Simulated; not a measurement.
Am+, configuration [Rn] 5f7 7s1.

All-electron calculation, scalar-relativistic Kohn-Sham, Slater X-alpha with alpha = 1.037, spin-polarised, spherical densities, point nucleus; open shells are filled with parallel spins first (spin-orbit coupling, left out, can overturn this in heavy ions). Program: a radial shooting solver on a logarithmic mesh with Libxc functionals.

Energy parts (hartree):
total: -30633.1607
kinetic: 36606.2768
electron-nucleus: -77876.7444
Hartree: 11384.0399
exchange: -746.7330

Orbitals (lengths in bohr, moments of r in powers of bohr; r(max) is where P^2 peaks):
orbital  occ.  eigenvalue (hartree)    r(max)
1s up       1             -4637.509  0.007629
1s down     1             -4637.509  0.007629
2s up       1             -881.5867   0.04577
2s down     1             -881.5846   0.04577
2p up       3             -724.1918   0.03949
2p down     3             -724.1899   0.03949
3s up       1             -226.1497    0.1297
3s down     1             -226.1028    0.1297
3p up       3             -182.7475    0.1333
3p down     3             -182.6989    0.1333
3d up       5             -147.1937    0.1090
3d down     5             -147.1546    0.1090
4s up       1             -59.37797    0.2879
4s down     1             -59.34364    0.2879
4p up       3             -45.16721    0.3091
4p down     3             -45.13495    0.3091
4d up       5             -31.58957    0.3112
4d down     5             -31.55380    0.3113
4f up       7             -17.42630    0.2677
4f down     7             -17.37616    0.2679
5s up       1             -13.76334    0.5917
5s down     1             -13.59448    0.5901
5p up       3              -9.28642    0.6588
5p down     3              -9.07363    0.6563
5d up       5              -4.75830    0.7386
5d down     5              -4.50562    0.7341
5f up       7              -0.63507    0.9267
5f down     0              -0.37787    0.9223
6s up       1              -2.39522     1.243
6s down     1              -2.14584     1.251
6p up       3              -1.30319     1.487
6p down     3              -1.10723     1.514
7s up       1              -0.42653     3.045
7s down     0              -0.29834     3.073

The highest occupied level is 7s up at -11.606 eV. Summed over all electrons, <r^2> = 64.88 bohr^2, which gives a Langevin (diamagnetic) susceptibility term of -51.4 x 10^-6 cm^3/mol. For comparison, the ionisation energy in NIST's Atomic Spectra Database is 11.7 eV (semi-empirical). In exact Kohn-Sham theory the highest level is minus the ionisation energy, but local and semilocal functionals leave it too shallow, through self-interaction and a potential that decays too fast; potentials with the right tail come closer. Spin moment in Bohr magnetons: 8. The density falls to 0.001 e/bohr^3 at r = 4.32 bohr.

Timing: the calculation behind this took 0.3 s on one thread (processor not recorded).
